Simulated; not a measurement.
Gas-phase electronic energies from the program, PBE0-D4/def2-TZVP geometries. CCSD(T)/CBS is the MP2 limit (def2-TZVPP, def2-QZVPP) plus CCSD(T) − MP2 in def2-TZVPP, frozen cores. This one scheme is used for every species. Functionals use def2-TZVPP. B3LYP here is the variant with VWN-RPA as its local correlation; programs differ in this. Each species was taken in one conformer, which may not be the lowest.

Reaction (redistribution): `C[O][AlH][F]` + `COB(N)S` → `C[O][AlH][O]C` + `NB(F)S`

`C[O][AlH][F]`:

Cartesian coordinates in Å:
```
C 0.412 0.462 1.132
O 0.290 0.455 -0.261
Al -0.442 -0.468 -1.446
F -1.320 -1.799 -1.026
H 0.011 1.397 1.537
H -0.121 -0.372 1.602
H 1.467 0.397 1.414
H -0.297 -0.073 -2.951
```

`COB(N)S`:

```xyz
11

C    -1.183   -1.184   -0.056
O    -0.672   -0.001    0.499
B     0.491    0.596    0.106
N     0.868    1.777    0.763
S     1.606   -0.028   -1.219
H    -0.494   -2.024    0.081
H    -2.116   -1.416    0.459
H    -1.397   -1.069   -1.124
H     1.700    2.294    0.552
H     0.302    2.167    1.496
H     0.894   -1.110   -1.557
```

`C[O][AlH][O]C`:

```xyz
12

C     0.338    0.801   -1.891
O     1.091    1.027   -0.741
Al    1.153    0.590    0.879
O     0.050   -0.443    1.610
C    -1.091   -1.187    1.316
H    -0.112    1.737   -2.240
H    -0.472    0.078   -1.733
H     0.978    0.419   -2.692
H     2.306    1.179    1.758
H    -1.912   -0.897    1.980
H    -0.898   -2.254    1.470
H    -1.431   -1.051    0.282
```

`NB(F)S`:

Z-matrix (Å, degrees):
```
N
B 1 1.394
H 1 1.003 2 123.7
H 1 1.005 2 121.5 3 180.0
F 2 1.338 1 119.1 3 -180.0
S 2 1.825 1 121.3 3 0.0
H 6 1.341 2 94.7 1 180.0
```

| level | ΔE (kcal/mol) | difference from CCSD(T)/CBS |
| --- | --- | --- |
| B2PLYP | 7.9 | -1.5 |
| PBE | 7.7 | -1.7 |
| B3LYP | 7.1 | -2.3 |
| HF/def2-TZVPP | 6.3 | -3.1 |
| MP2/def2-TZVPP | 9.3 | -0.1 |
| CCSD/def2-TZVPP | 8.2 | -1.2 |
| CCSD(T)/def2-TZVPP | 8.5 | -0.9 |
| MP2/def2-QZVPP | 10.0 | 0.6 |
| SCS-MP2/def2-QZVPP | 9.3 | -0.1 |
| MP2/CBS(def2) | 10.2 | 0.8 |
| CCSD(T)/CBS | 9.4 | 0 |

Largest T1 diagnostic among the species: 0.013.

In def2-TZVPP, CCSD(T) changes the Hartree–Fock value by +2.2 kcal/mol (the triples alone add +0.3 kcal/mol) and MP2 changes it by +3.0 kcal/mol.

CCSD(T)/CBS has its own doubt, a few kJ/mol and more with outer-core shells, so smaller differences from it don't rank the levels.

Wall times of runs on species here (7 to 12 atoms): PBE0-D4/def2-TZVPP single point (4 runs), 2.2 to 4.3 s each on 2 to 4 threads; CCSD(T)/def2-QZVPP single point, 14 s on one NVIDIA H100 GPU, with 2 threads; MP2/def2-QZVPP single point (3 runs), 17 to 25 s each on 2 to 4 threads; PBE0-D4/def2-TZVP relaxation (4 runs), 20 to 54 s each on 2 to 4 threads; CCSD(T)/def2-TZVPP single point (4 runs), 5.5 s to 2.5 min each on 2 to 4 threads, plus one NVIDIA H100 GPU for one of the runs; PBE0-D4/def2-TZVP vibrational analysis (3 runs), 2.3 to 2.5 min each on 2 to 4 threads. They ran on various AMD EPYC and Arm Neoverse processors (where recorded). Some hosts and some GPUs were shared, so the times are rough. The program was a development build.
